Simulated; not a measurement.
Db IV, 102 electrons, occupied as [Rn] 5f14 7p2 (not the ground configuration).

All-electron calculation, Dirac Kohn-Sham, BLYP, spin-unpolarised, spherical densities, finite nucleus; open shells fill j = l - 1/2 first; Fermi nuclear charge, rms radius 5.96 fm (estimated from 0.836 A^(1/3) + 0.57 fm). Program: a radial shooting solver on a logarithmic mesh with Libxc functionals.

Energy parts (hartree):
total: -39718.5579
kinetic: 53125.1952
electron-nucleus: -106576.6800
Hartree: 14350.6087
exchange-correlation: -617.6818

Orbitals (lengths in bohr, moments of r in powers of bohr; r(max) is where P^2 peaks):
orbital  occ.  eigenvalue (hartree)    r(max)
1s1/2       2             -5921.053  0.006218
2s1/2       2             -1167.591   0.03911
2p1/2       2             -1133.810   0.02654
2p3/2       4             -855.5047   0.03734
3s1/2       2             -307.6323    0.1115
3p1/2       2             -291.5297    0.1021
3p3/2       4             -225.2434    0.1232
3d3/2       4             -199.9769   0.09368
3d5/2       6             -187.7761   0.09902
4s1/2       2             -85.19367    0.2470
4p1/2       2             -77.51923    0.2417
4p3/2       4             -59.13656    0.2809
4d3/2       4             -47.09882    0.2671
4d5/2       6             -43.94154    0.2777
4f5/2       6             -28.08529    0.2295
4f7/2       8             -27.18364    0.2340
5s1/2       2             -21.32587    0.4975
5p1/2       2             -18.04009    0.5050
5p3/2       4             -13.06618    0.5814
5d3/2       4              -8.26953    0.6088
5d5/2       6              -7.54517    0.6319
5f5/2       6              -2.12921    0.7158
5f7/2       8              -2.00566    0.7309
6s1/2       2              -4.26953     1.024
6p1/2       2              -3.21699     1.094
6p3/2       4              -2.35457     1.299
7p1/2       2              -0.90552     2.677
7p3/2       0              -0.76330     3.139

The highest occupied level is 7p1/2 at -24.640 eV. Summed over all electrons, <r^2> = 59.18 bohr^2, which gives a Langevin (diamagnetic) susceptibility term of -46.9 x 10^-6 cm^3/mol.

Run time: the run behind this took 0.33 s on one thread (processor not recorded).
